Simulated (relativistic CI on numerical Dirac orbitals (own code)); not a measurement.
Calculated at this level of theory: Dirac-Coulomb-Breit CI, KLI orbitals optimised for each configuration, model QED (radiative potential, 1s self-energy scaled to tabulated hydrogen-like ionisation energies), unscaled Slater integrals (own radial code, finite nucleus).

The strongest absorption lines from the ground level of an ion, among the configurations computed and to levels below about 908 eV (vacuum wavelength in nm, gf): 1.9703 (0.045), 2.0176 (0.72), 2.0439 (0.051), 2.1053 (0.00019), 2.8547 (0.0008), 5.7164 (2.1), 15.079 (0.26).

Which ion is it?
A. Fm XLI
B. Sg XLV
C. Fm XXXIX
D. Lr XLII

C. Fm XXXIX has 62 electrons and the ground level 4f14 5s2 1S_0; the strongest line goes to 4f14 5s 5p 1P°_1. The pattern of lines fixes the number of electrons, and along that sequence the line energies rise steadily with the charge (about as its square where n changes within one kind of shell, about linearly where n is kept but much faster in heavy ions where fine structure, which grows about as Z⁴, sets the gap, and irregularly where shells cross), which fixes Z. Configurations outside the model, such as inner-shell arrays, can give stronger lines. At this charge energies of transitions that change n are usually good to better than 1 %, and those within a shell (Δn = 0) to a few per cent.

LS names give the leading component of a level, which can be under half, so a name can repeat, a term be missing and a line seem to break the LS rules.

Cost: the calculation behind this took 4.3 s of wall time on one thread of Intel Xeon Platinum 8488C (Sapphire Rapids). The host was shared with other jobs.
